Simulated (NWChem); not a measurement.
```tsv
	SMILES	formula	geometry optimised at
A	O=CCB(O)O	C2H5BO3	B3LYP/6-31G* (spherical d)
B	[F][Mg][F]	MgF2	B3LYP/6-31G* (spherical d)
C	C[S][Al]([F])[F]	CH3AlF2S	B3LYP/6-31G* (spherical d)
D	C=CBC=C	C4H7B	PBE0/def2-SVP
```

Question: Rank by static isotropic polarisability, lowest first, as NWChem gives it at PBE0/6-31+G*. Flexible species stand in one conformer each, which need not be the lowest.

Answer: B (15.0 bohr³), A (46.7 bohr³), C (50.6 bohr³), D (65.0 bohr³)
